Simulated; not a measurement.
**1,2-elimination**

Start structure (CH7GaN2, closed shell), relaxed at PBE0-D4/def2-TZVP:

```tsv
atom	x (Å)	y (Å)	z (Å)
Ga1	0.0995	-0.0540	-0.1438
N2	1.8060	-0.6618	0.0627
N3	-0.5129	0.0200	-1.8584
H4	-0.0075	-0.3322	-2.6527
C5	-1.0018	0.4834	1.3821
H6	2.4355	-0.8302	-0.7029
H7	2.2974	-0.6157	0.9382
H8	-1.4721	0.2130	-2.0876
H9	-2.0510	0.5797	1.0994
H10	-0.6662	1.4460	1.7743
H11	-0.9268	-0.2482	2.1889
```

The step: CH₇GaN₂ ([CH3][Ga]([NH2])[NH2]) → CH₄GaN ([CH3][Ga][NH]) + NH₃ (still joined by a long Ga–N bond); bonds formed: N2–H4; bonds broken: N3–H4; bonds weakened to dative contacts: Ga1–N2. Computed with an electronic-structure code (basis: def2-TZVPP and def2-QZVPP); correlated methods freeze the cores. Filled d shells of the heavier atoms are correlated. The def2 sets are not built for correlating such inner shells, so the correlated values are less sure here. Extrapolation: Hartree–Fock as exp(−7.88 √X), correlation as X^−2.97. Energies below are by CCSD(T) at an estimated basis limit (MP2 extrapolated from triple and quadruple zeta, plus CCSD(T) − MP2 in triple zeta).

(1) What are the electronic barrier and the energy of the step, from the start structure to the end structure? (An estimate is asked for; the value comes from the calculation.)

No T1 diagnostic of these runs exceeds 0.018.

Answers

(1) Computed: Barrier 2.218 eV; step energy 1.809 eV (uphill); reverse barrier, their difference, 0.409 eV. Barrier and step energy count from the start structure, the reverse barrier from the end structure.

The saddle point: One imaginary mode of 1356i cm⁻¹.
```json
{"pair": "N2–H4", "start (Å)": "3.28", "saddle (Å)": "1.24", "end (Å)": "1.03"}
{"pair": "Ga1–N2", "start (Å)": "1.82", "saddle (Å)": "2.04", "end (Å)": "2.16"}
{"pair": "N3–H4", "start (Å)": "1.01", "saddle (Å)": "1.38", "end (Å)": "2.15"}
```

Zero-point energy (harmonic, PBE0-D4): ZPE is 2.337 eV at the start and 2.271 eV at the saddle, so the barrier goes from 2.218 to 2.152 eV.

Labels in which every atom is bracketed show which atoms are joined, not bond orders.

For scale, one of the runs: CCSD(T)/def2-TZVPP, 239 basis functions, launched by `dft run in.yaml --threads 4 --pin off --events-out ev --progress --plain --max-ram 9574MiB`. The run took 2.2 min on 4 CPU threads of an Arm Neoverse V2 (shared host), with 4.7 GiB of host memory at its peak.
